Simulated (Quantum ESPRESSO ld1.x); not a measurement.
The numbers below are computed, except where a source is named.
All-electron atom: Fm68+ in [Ar] 3d10 4s2 4p2.

Level of theory: Dirac Kohn-Sham, PBEsol, spin-unpolarised, spherical densities, point nucleus; open shells are shared between the two j in proportion to 2j + 1 (ld1.x of Quantum ESPRESSO 7.5).

Energy parts (eV):
| part | energy |
|---|---|
| total | -835492 |
| kinetic | 1113193 |
| electron-nucleus | -2065209 |
| Hartree | 126694 |
| exchange-correlation | -10169 |

Orbitals (lengths in bohr, moments of r in powers of bohr; <r^-3> diverges for s and p1/2):
\begin{tabular}{lrrrrr}
orbital & occ. & eigenvalue (eV) & <r^-3> & <r^4> & <r^2> \\ \hline
1s1/2 & 2 & -147032 & - & 1.230e-07 & 0.0002040 \\
2s1/2 & 2 & -31934.6 & - & 0.00001581 & 0.002953 \\
2p1/2 & 2 & -31026.7 & - & 8.804e-06 & 0.001995 \\
2p3/2 & 4 & -25148.4 & 48290 & 0.00001939 & 0.003141 \\
3s1/2 & 2 & -11333.5 & - & 0.0005248 & 0.01863 \\
3p1/2 & 2 & -10939.5 & - & 0.0004348 & 0.01654 \\
3p3/2 & 4 & -9497.49 & 13060 & 0.0007464 & 0.02200 \\
3d3/2 & 4 & -8928.00 & 2351 & 0.0004497 & 0.01618 \\
3d5/2 & 6 & -8646.09 & 1719 & 0.0005208 & 0.01758 \\
4s1/2 & 2 & -5575.61 & - & 0.007177 & 0.07181 \\
4p1/2 & 0.666667 & -5401.31 & - & 0.006796 & 0.06923 \\
4p3/2 & 1.33333 & -4892.28 & 4845 & 0.01006 & 0.08472 \\
\end{tabular}

The highest occupied level is 4p3/2 at -4892.3 eV. The density falls to 0.001 e/bohr^3 at r = 0.68 bohr. For comparison, the ionisation energy in NIST's Atomic Spectra Database is 5420 eV (theoretical). In exact Kohn-Sham theory the highest level is minus the ionisation energy, but local and semilocal functionals leave it too shallow, through self-interaction and a potential that decays too fast; potentials with the right tail come closer.

Beside tabulated values, note that spin-unpolarised runs miss the spin-polarisation part of the exchange energy of open shells.

Timing: the run behind this needed 0.6 s of wall time on one thread (processor not recorded).
